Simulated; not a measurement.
Calculated with an electronic-structure code (gas phase, PBE0-D4/def2-TZVP geometries, no zero-point term in ΔE). CCSD(T)/CBS is the MP2 limit (def2-TZVPP, def2-QZVPP) plus CCSD(T) − MP2 in def2-TZVPP, frozen cores. Functionals use def2-TZVPP. B3LYP here is the variant with VWN-RPA as its local correlation; programs differ in this. def2 core potentials past Kr. For Cd outer-core shells are correlated without core-valence functions, which leaves a few kJ/mol of doubt a bond. One conformer a species, not always the lowest.

`CC/C=C/[SiH3]` + `[OH][Cd][OH]` → `[OH][Cd][O][SiH3]` + `C=CCC`  (ligand exchange at the Si–C bond)

CCSD(T)/CBS gives -103.1 kJ/mol.

(1) Another level gave -107.5 kJ/mol. Which?
A. PBE0-D4/def2-TZVPP
B. MP2/def2-TZVPP
C. HF/def2-TZVPP
D. B3LYP-D4/def2-TZVPP

Largest T1 diagnostic among the species: 0.017.

Answers

(1) B. MP2/def2-TZVPP -107.5, HF/def2-TZVPP -131.2, B3LYP-D4 -103.2, PBE0-D4 -95.1 kJ/mol.

In def2-TZVPP, CCSD(T) changes the Hartree–Fock value by +23.7 kJ/mol (the triples alone add +3.6 kJ/mol) and MP2 changes it by +23.7 kJ/mol. From PBE to PBE0 (25 % exact exchange), in def2-TZVPP and without D4, ΔE moves by −9.0 kJ/mol.

CCSD(T)/CBS has its own doubt, a few kJ/mol and more with outer-core shells, so smaller differences from it don't rank the levels.

Wall times of runs on species here (5 to 15 atoms): PBE0-D4/def2-TZVPP single point (4 runs), 0.5 to 4.5 s each; CCSD(T)/def2-TZVPP single point (4 runs), 11 s to 20 min each. They ran on 2 to 4 threads of AMD EPYC 9R45 or Arm Neoverse V1 (where recorded). Some hosts were shared, so the times are rough. The program was a development build.
